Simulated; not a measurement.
Consider the cleavage of the Si–Ga bond: `S[SiH2][GaH2]` + `CNC` → `CN(C)[SiH2]S` + `[GaH3]`.

Computed with an electronic-structure code on PBE0-D4/def2-TZVP structures; ΔE is electronic, products minus reactants. CCSD(T)/CBS adds triple-zeta CCSD(T) − MP2 to the extrapolated MP2 energy (def2 sets, frozen cores). DFT in def2-TZVPP. B3LYP here is the variant with VWN-RPA as its local correlation; programs differ in this. For Ga outer-core shells are correlated without core-valence functions, which leaves a few kJ/mol of doubt a bond. Scalar relativity is left out up to krypton. One conformer a species, not always the lowest.

CCSD(T)/CBS gives -10.2 kcal/mol.

Q: Another level gave -8.4 kcal/mol. Which?
A. B2PLYP/def2-TZVPP
B. HF/def2-TZVPP
C. PBE0/def2-TZVPP
D. B3LYP/def2-TZVPP

A: D. B3LYP -8.4, PBE0 -6.9, HF/def2-TZVPP -11.9, B2PLYP -10.4 kcal/mol.

Largest T1 diagnostic among the species: 0.013.

From PBE to PBE0 (25 % exact exchange), in def2-TZVPP and without D4, ΔE moves by −1.4 kcal/mol. The D4 term adds −1.7 kcal/mol with B3LYP and −1.1 kcal/mol with PBE0; it sums over pairs of atoms, weighted by their polarisabilities, and B3LYP, whose exchange is more repulsive, gets the larger term.

CCSD(T)/CBS has its own doubt, a few kJ/mol and more with outer-core shells, so smaller differences from it don't rank the levels.

Wall times of runs on species here (4 to 14 atoms): PBE0-D4/def2-TZVPP single point (4 runs), 0.75 to 4 s each on 2 to 4 threads; PBE0-D4/def2-TZVP vibrational analysis (3 runs), 14 to 67 s each on 2 threads. They ran on AMD EPYC 9R45 or Arm Neoverse V2 (where recorded). Some hosts were shared, and the program was a development build.
